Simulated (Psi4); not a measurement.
FOS, charge -1, singlet, geometry from GFN2-xTB (a state made from the parent by changing its charge) (a gas-phase anion, which may not be bound at this level); Psi4 with PBE/def2-SVPD.

Here is a job for Psi4.
```
memory 2 GB

molecule mol {
-1 1
O    -1.274638   -0.536390    0.030607
S    -0.163390    0.492023    0.001168
F     1.423483   -0.397917   -0.029283
}

set {
  basis def2-svpd
  reference rks
  scf_type pk
  puream true
  d_convergence 1e-8
  dft_radial_points 99
  dft_spherical_points 590
}

energy('pbe')
print_variables()
```

The log (banner, timings and long lists left out):

```
   => Loading Basis Set <=

    Name: DEF2-SVPD
    Role: ORBITAL
    Keyword: BASIS

         ---------------------------------------------------------
                                   SCF
               by Justin Turney, Rob Parrish, Andy Simmonett
                          and Daniel G. A. Smith
                              RKS Reference
         ---------------------------------------------------------

  ==> Geometry <==

    Molecular point group: cs
    Full point group: Cs

    Geometry (in Angstrom), charge = -1, multiplicity = 1:

       Center              X                  Y                   Z               Mass
    ------------   -----------------  -----------------  -----------------  -----------------
         O           -1.296395273312    -0.530299136488     0.000000000000    15.994914619570
         S           -0.184768873615     0.498126270769     0.000000000000    31.972071174400
         F            1.402390246152    -0.391824465885     0.000000000000    18.998403162730

  Running in cs symmetry.

  Rotational constants: A =      1.10655  B =      0.25756  C =      0.20893 [cm^-1]
  Rotational constants: A =  33173.53721  B =   7721.49026  C =   6263.57678 [MHz]
  Nuclear repulsion =  100.703885351310021

  Charge       = -1
  Multiplicity = 1
  Electrons    = 34
  Nalpha       = 17
  Nbeta        = 17

  ==> Algorithm <==

  SCF Algorithm Type is PK.
  DIIS enabled.
  MOM disabled.
  Fractional occupation disabled.
  Guess Type is SAD.
  Energy threshold   = 1.00e-06
  Density threshold  = 1.00e-08
  Integral threshold = 1.00e-12

  ==> Primary Basis <==

  Basis Set: DEF2-SVPD
    Blend: DEF2-SVPD
    Number of shells: 29
    Number of basis functions: 73
    Number of Cartesian functions: 79
    Spherical Harmonics?: true
    Max angular momentum: 2

  ==> DFT Potential <==

   => LibXC <=

    Version 7.1.2
    S. Lehtola, C. Steigemann, M. J. T. Oliveira, and M. A. L. Marques,  SoftwareX 7, 1–5 (2018) (10.1016/j.softx.2017.11.002)

   => Composite Functional: PBE <=

    PBE GGA Exchange-Correlation Functional

    J.P. Perdew et. al., Phys. Rev. Lett., 77(18), 3865-3868, 1996

    Deriv               =              1
    GGA                 =           TRUE
    Meta                =          FALSE

    Exchange Hybrid     =          FALSE
    MP2 Hybrid          =          FALSE

   => Exchange Functionals <=

    1.0000     XC_GGA_X_PBE

   => Correlation Functionals <=

    1.0000     XC_GGA_C_PBE

   => LibXC Density Thresholds  <==

    XC_GGA_C_PBE:  1.00E-12
    XC_GGA_X_PBE:  1.00E-15

   => Molecular Quadrature <=

    Radial Scheme          =       TREUTLER
    Pruning Scheme         =           NONE
    Nuclear Scheme         =       TREUTLER

    Blocking Scheme        =         OCTREE
    BS radius alpha        =              1
    Pruning alpha          =              1
    Radial Points          =             99
    Spherical Points       =            590
    Total Points           =         171538
    Total Blocks           =           1323
    Max Points             =            256
    Max Functions          =             72
    Weights Tolerance      =       1.00E-15

  ==> Integral Setup <==

  Using in-core PK algorithm.
   Calculation information:
      Number of atoms:                   3
      Number of AO shells:              29
      Number of primitives:             51
      Number of atomic orbitals:        79
      Number of basis functions:        73

      Integral cutoff                 1.00e-12
      Number of threads:                 1

  Performing in-core PK
  Using 7298102 doubles for integral storage.
  We computed 91990 shell quartets total.
  Whereas there are 94830 unique shell quartets.

  ==> DiskJK: Disk-Based J/K Matrices <==

    J tasked:                  Yes
    K tasked:                   No
    wK tasked:                  No
    Schwarz Cutoff:          1E-12

  Minimum eigenvalue in the overlap matrix is 3.4268107949E-03.
  Reciprocal condition number of the overlap matrix is 6.5826014072E-04.
    Using symmetric orthogonalization.

  ==> Pre-Iterations <==

  SCF Guess: Superposition of Atomic Densities via on-the-fly atomic UHF (no occupation information).

   -------------------------
    Irrep   Nso     Nmo
   -------------------------
     A'        51      51
     A"        22      22
   -------------------------
    Total      73      73
   -------------------------

  ==> Iterations <==

                        Total Energy        Delta E     RMS |[F,P]|

   @RKS iter SAD:  -572.33176962875700   -5.72332e+02   0.00000e+00
    Occupation by irrep:
             Ap   App
    DOCC [    14,    3 ]
    NA   [    14,    3 ]
    NB   [    14,    3 ]

   @RKS iter   1:  -572.38634811838017   -5.45785e-02   1.53371e-02 DIIS/ADIIS
    Occupation by irrep:
             Ap   App
    DOCC [    13,    4 ]
    NA   [    13,    4 ]
    NB   [    13,    4 ]

   @RKS iter   2:  -567.79977552111973    4.58657e+00   4.44937e-02 DIIS/ADIIS
   @RKS iter   3:  -572.60481183744480   -4.80504e+00   8.88243e-03 DIIS/ADIIS
   @RKS iter   4:  -572.56270528480752    4.21066e-02   1.03474e-02 DIIS/ADIIS
   @RKS iter   5:  -572.69319280500645   -1.30488e-01   6.37749e-04 DIIS/ADIIS
   @RKS iter   6:  -572.69371323977907   -5.20435e-04   3.84604e-04 DIIS/ADIIS
   @RKS iter   7:  -572.69390666310130   -1.93423e-04   1.03551e-04 DIIS/ADIIS
   @RKS iter   8:  -572.69392721771476   -2.05546e-05   2.47294e-05 DIIS
   @RKS iter   9:  -572.69392818245933   -9.64745e-07   5.17886e-06 DIIS
   @RKS iter  10:  -572.69392822348937   -4.10300e-08   1.79845e-06 DIIS
   @RKS iter  11:  -572.69392822760005   -4.11069e-09   4.83889e-07 DIIS
   @RKS iter  12:  -572.69392822793702   -3.36968e-10   3.63597e-08 DIIS
   @RKS iter  13:  -572.69392822793930   -2.27374e-12   4.60050e-09 DIIS
  Energy and wave function converged.

  ==> Post-Iterations <==

   Electrons on quadrature grid:
      Ntotal   =   33.9999999697 ; deviation = -3.028e-08

    Orbital Energies [Eh]
    ---------------------

    Doubly Occupied:

[...]
    Virtual:

[...]
    Final Occupation by Irrep:
             Ap   App
    DOCC [    13,    4 ]
    NA   [    13,    4 ]
    NB   [    13,    4 ]

  @RKS Final Energy:  -572.69392822793930

   => Energetics <=

    Nuclear Repulsion Energy =            100.7038853513100207
    One-Electron Energy =               -1000.7707952336612607
    Two-Electron Energy =                 371.9005950340978188
    DFT Exchange-Correlation Energy =     -44.5276133796859099
    Empirical Dispersion Energy =           0.0000000000000000
    VV10 Nonlocal Energy =                  0.0000000000000000
    Total Energy =                       -572.6939282279392955

Computation Completed

Properties will be evaluated at   0.000000,   0.000000,   0.000000 [a0]

Properties computed using the SCF density matrix

 Multipole Moments:

 ------------------------------------------------------------------------------------
     Multipole            Electronic (a.u.)      Nuclear  (a.u.)        Total (a.u.)
 ------------------------------------------------------------------------------------

 L = 1.  Multiply by 2.5417464519 to convert [e a0] to [Debye]
 Dipole X            :          1.5193149           -1.3340558            0.1852591
 Dipole Y            :         -0.0906375            0.3802262            0.2895887
 Dipole Z            :          0.0000000            0.0000000            0.0000000
 Magnitude           :                                                    0.3437769

 ------------------------------------------------------------------------------------

  Variable Map:
  ----------------------------------------------------------------------------
[...]
  Array Variable Map:
  ----------------------------------------------------------------------------
[...]
[...]
```
